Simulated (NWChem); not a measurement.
```tsv
	SMILES	formula	geometry optimised at
A	[S]=[Mo]([Cl])(=[O])[F]	MoSOClF	PBE0/def2-SVP
B	C[Si]S	CH4SSi, singlet	B3LYP/6-31G* (spherical d)
C	C=C[Si@H](F)Cl	C2H4ClFSi	PBE0/def2-SVP
D	[NH]=[Mo](=[O])([OH])[Cl]	MoNH2O2Cl	PBE0/def2-SVP
```

Question: Rank by dipole moment, lowest first, as NWChem gives it at B97-2/def2-SVP; def2 core potentials past Kr. Flexible species stand in one conformer each, which need not be the lowest.

Answer: B (0.37 D), A (0.71 D), C (2.18 D), D (3.34 D)
